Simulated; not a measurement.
Species: Mo0.5+. Configuration: [Kr] 4d3.5 5s1 5p1 (fractional occupations, a model configuration). Method: scalar-relativistic Kohn-Sham, PBE, spin-unpolarised, spherical densities, point nucleus; computed with a radial shooting solver on a logarithmic mesh with Libxc functionals.

Normalised radial functions P(r) = r R(r), r in bohr:

r,3p,3d,4p
0.001194,0.0017,0.0000,0.0007
0.001605,0.0029,0.0000,0.0011
0.002158,0.0050,0.0000,0.0019
0.002902,0.0085,0.0000,0.0033
0.003901,0.0145,0.0001,0.0056
0.005245,0.0247,0.0003,0.0095
0.007051,0.0418,0.0006,0.0161
0.00948,0.0700,0.0014,0.0269
0.01275,0.1155,0.0032,0.0444
0.01714,0.1867,0.0071,0.0717
0.02304,0.2928,0.0158,0.1123
0.03098,0.4398,0.0341,0.1685
0.04165,0.6221,0.0715,0.2377
0.05599,0.8073,0.1438,0.3067
0.07528,0.9202,0.2736,0.3452
0.1012,0.8419,0.4853,0.3059
0.1361,0.4545,0.7875,0.1432
0.183,-0.2514,1.1439,-0.1384
0.246,-1.0675,1.4520,-0.4315
0.3307,-1.6064,1.5662,-0.5345
0.4446,-1.5762,1.3902,-0.2821
0.5978,-1.0715,0.9783,0.2709
0.8037,-0.4918,0.5203,0.8197
1.081,-0.1424,0.1961,1.0289
1.453,-0.0231,0.0474,0.8229
1.953,-0.0018,0.0065,0.4445
2.626,-0.0001,0.0004,0.1597
3.531,0.0000,0.0000,0.0356
4.747,0.0000,0.0000,0.0043
6.382,0.0000,0.0000,0.0002
8.58,0.0000,0.0000,0.0000
11.54,0.0000,0.0000,0.0000

3p: eigenvalue -388.81 eV, 1 radial node at r = 0.167 bohr, <r> = 0.431 bohr, 90 % of the charge inside 0.651 bohr. 3d: eigenvalue -230.56 eV, 0 radial nodes, <r> = 0.415 bohr, 90 % of the charge inside 0.664 bohr. 4p: eigenvalue -47.446 eV, 2 radial nodes at r = 0.160, 0.523 bohr, <r> = 1.22 bohr, 90 % of the charge inside 1.81 bohr.

Run time: the run behind this needed 0.12 s (wall time) on one thread of Arm Neoverse V2. The host was shared with other jobs, which can slow a run.
